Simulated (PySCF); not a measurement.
Order these species by their calculated properties.

All species are isolated and taken at one optimised geometry, non-relativistic unless stated. Electronic properties by PySCF.

Dipoles, sizes and rotational constants follow the conformer. The torsions of the flexible species, by atom-mapped SMILES:
- `[CH3:1]/[N:2]=[CH:3]/[C:4]([F:5])([F:6])[SiH2:7][SiH2:8][NH2:9]`: N2–C3–C4–F5 112°, C3–C4–Si7–Si8 71°, C4–Si7–Si8–N9 169°, H–N9–Si8–Si7 48°, H–N9–Si8–Si7 -173°
- `[CH3:1][C@@H:2]([SiH3:3])[C@@:4]([CH3:5])([CH2:6][F:7])[CH2:8][Cl:9]`: C1–C2–C4–C5 70°, C2–C4–C6–F7 -49°, C2–C4–C8–Cl9 -173°
- `[CH3:1][SiH:2][SiH2:3][SiH2:4][Cl:5]`: C1–Si2–Si3–Si4 57°, Si2–Si3–Si4–Cl5 -21°
- `[NH2:1][CH2:2][c:3]1[cH:4][cH:5][cH:6][n:7][c:8]1[S:9][SiH3:10]`: N1–C2–C3–C4 -22°, N7–C8–S9–Si10 0°, H–N1–C2–C3 -66°, H–N1–C2–C3 175°
- `[CH3:1][C:2]([CH3:3])=[C:4]([CH:5]=[O:6])[CH2:7][SiH2:8][Cl:9]`: C2–C4–C5–O6 -179°, C2–C4–C7–Si8 176°, C4–C7–Si8–Cl9 -177°
- `[CH3:1][CH2:2][C@@:3]([CH3:4])([SiH3:5])[C@@:6]([CH3:7])([F:8])[Cl:9]`: C1–C2–C3–C4 -179°, C2–C3–C6–C7 169°
- `[CH3:1][c:2]1[cH:3][cH:4][c:5]([NH2:6])[c:7]([S:8][SiH3:9])[n:10]1`: C5–C7–S8–Si9 179°, H–N6–C5–C4 24°, H–N6–C5–C4 167°
- `[CH3:1][CH:2]([CH3:3])[C@@:4]([SiH3:5])([CH2:6][F:7])[CH2:8][Cl:9]`: C1–C2–C4–Si5 79°, C2–C4–C6–F7 -162°, C2–C4–C8–Cl9 -59°
- `[SiH3:1][N:2]([SiH3:3])[c:4]1[cH:5][cH:6][n:7]([SiH3:8])[cH:9]1`: Si1–N2–C4–C5 162°
- `[CH3:1][SiH2:2][C@@H:3]([Cl:4])[C@@H:5]([CH3:6])[C@@H:7]([CH3:8])[F:9]`: C1–Si2–C3–Cl4 55°, Si2–C3–C5–C6 -52°, C3–C5–C7–C8 168°
- `[CH3:1][SiH2:2][C@@H:3]([Cl:4])[C@@H:5]([CH3:6])[C@H:7]([CH3:8])[F:9]`: C1–Si2–C3–Cl4 65°, Si2–C3–C5–C6 -52°, C3–C5–C7–C8 171°
- `[CH3:1][SiH2:2][N:3]([SiH3:4])[SiH2:5]/[CH:6]=[CH:7]\[C:8]#[N:9]`: C1–Si2–N3–Si4 178°, Si2–N3–Si5–C6 -171°, N3–Si5–C6–C7 -114°

(1) Rank by smallest rotational constant, highest first (GFN2-xTB).
A. `ClC[C@](C)(CF)[C@@H](C)[SiH3]`
B. `[C@](C)([SiH3])([C@](F)(C)Cl)CC`
C. `NCc1cccnc1S[SiH3]`
D. `C[SiH][SiH2][SiH2]Cl` [radical]
E. `C/N=C/C(F)(F)[SiH2][SiH2]N`
F. `CC(C)=C(C=O)C[SiH2]Cl`

(2) Rank by dipole moment, highest first (PBE0/pcSseg-1 at GFN2-xTB geometries).
A. `[SiH3]N(c1cn(cc1)[SiH3])[SiH3]`
B. `CC(C)[C@@]([SiH3])(CF)CCl`
C. `C[SiH2][C@@H](Cl)[C@@H](C)[C@@H](C)F`
D. `CC1=NC(S[SiH3])=C(N)C=C1`
E. `NCc1cccnc1S[SiH3]`
F. `CC(C)=C(C=O)C[SiH2]Cl`
G. `C/N=C/C(F)(F)[SiH2][SiH2]N`

(3) Rank by HOMO–LUMO gap, lowest first (PBE0/pcSseg-1 at GFN2-xTB geometries).
A. `[SiH3][C@](CCl)(C(C)C)CF`
B. `C[SiH2][C@@H](Cl)[C@@H](C)[C@@H](C)F`
C. `C/N=C/C(F)(F)[SiH2][SiH2]N`
D. `Cc1ccc(N)c(S[SiH3])n1`
E. `C[C@@H]([SiH3])[C@@](C)(CF)CCl`
F. `CC(C)=C(C=O)C[SiH2]Cl`
G. `[SiH3]N([SiH3])c1ccn([SiH3])c1`

(4) Give the two extremes of that set in kcal/mol.

(5) Rank by HOMO energy, lowest first (PBE0/pcSseg-1 at GFN2-xTB geometries).
A. `C[SiH2]N([SiH3])[SiH2]/C=C\C#N`
B. `c1(c(N)ccc(C)n1)S[SiH3]`
C. `[SiH3]N1C=CC(N([SiH3])[SiH3])=C1`
D. `CC(C)[C@@]([SiH3])(CF)CCl`
E. `CC(C)=C(C=O)C[SiH2]Cl`
F. `[C@]([C@H]([SiH3])C)(CCl)(CF)C`
G. `C[SiH2][C@@H](Cl)[C@@H](C)[C@H](C)F`

(6) Give the two extremes of that set in hartree.

Results:

(1) B (0.871 GHz), D (0.812 GHz), A (0.692 GHz), E (0.593 GHz), C (0.536 GHz), F (0.476 GHz).

(2) F (7.40 D), D (4.40 D), G (3.88 D), E (3.43 D), B (1.95 D), C (1.75 D), A (1.45 D).

(3) D (4.94 eV), F (5.44 eV), G (5.95 eV), C (6.25 eV), B (8.40 eV), A (8.55 eV), E (8.83 eV).

(4) `Cc1ccc(N)c(S[SiH3])n1`: 114 kcal/mol; `C[C@@H]([SiH3])[C@@](C)(CF)CCl`: 204 kcal/mol.

(5) F (-8.31 eV), D (-8.12 eV), G (-7.92 eV), E (-7.72 eV), A (-7.50 eV), B (-5.92 eV), C (-5.70 eV).

(6) `C[C@@H]([SiH3])[C@@](C)(CF)CCl`: -0.306 Eh; `[SiH3]N([SiH3])c1ccn([SiH3])c1`: -0.209 Eh.

Time and hardware: 12 timed runs behind this (inputs of 13 to 23 atoms) needed 44 s to 2.1 min of wall time each (median 1.7 min), on one thread of various Arm Neoverse and Intel Xeon processors. The hosts were shared with other jobs.
